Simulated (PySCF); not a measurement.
Spectrum to structure. The calculation used TDDFT CAM-B3LYP/def2-SVPD, vertical, gas phase, core orbitals frozen in the response in PySCF 2.14.0, density-fitted response routines. Geometries: GFN2-xTB, one conformer each.

| state | E (eV) | f |
| --- | --- | --- |
| S1 | 6.12 | 0.0006 |
| S2 | 8.35 | 0.0006 |
| S3 | 8.68 | 0.015 |
| S4 | 8.71 | 0.062 |
| S5 | 8.81 | 0.020 |
| S6 | 9.23 | 0.027 |
| S7 | 9.29 | 0.0049 |
| S8 | 9.35 | 0.043 |

Orbital energies (eV): HOMO-3 -11.36, HOMO-2 -11.26, HOMO-1 -11.16, HOMO -10.58, LUMO 0.64, LUMO+1 1.07, LUMO+2 1.83.

Problem. Which candidate is it?
A. `C1CCOCC1`
B. `CC(C)CC(F)=O`
C. `O[SiH2]C/C=C/F`

Solution. B. Its S1, at 6.12 eV, is the lowest among the candidates; the nearest of the others has S1 at 6.53 eV. S1 is HOMO→LUMO (89%). Löwdin shares by element: HOMO oxygen 58%, carbon 18% or more, fluorine 11%; LUMO carbon 48% or more, oxygen 32%, fluorine 9%. At the same level the other candidates give, for their lowest levels:
- `O[SiH2]C/C=C/F`: 6.53 eV (f 0.040); 6.73 eV (f 0.281); 7.07 eV (f 0.023); 7.35 eV (f 0.003); 7.64 eV (f 0.033); T1 4.25 eV; HOMO -8.52, LUMO 0.89 eV
- `C1CCOCC1`: 7.21 eV (f 0.007); 7.76 eV (f 0.057); 7.91 eV (f 0.039); 8.04 eV (f 0.006); 8.42 eV (f 0.002); T1 7.04 eV; HOMO -8.64, LUMO 1.42 eV

The values belong to the conformer `[CH3:1][CH:2]([CH3:3])[CH2:4][C:5](=[O:6])[F:7]`: C1–C2–C4–C5 71°, C2–C4–C5–O6 6°.
Triplets come from the Tamm–Dancoff approximation.

Run times: 3 timed runs behind this (TDDFT CAM-B3LYP/def2-SVPD; inputs of 13 to 16 atoms) needed 41 to 48 s of wall time each, on one thread of Arm Neoverse N1 or Arm Neoverse V2 (where recorded). Some hosts were shared, so the times are rough.
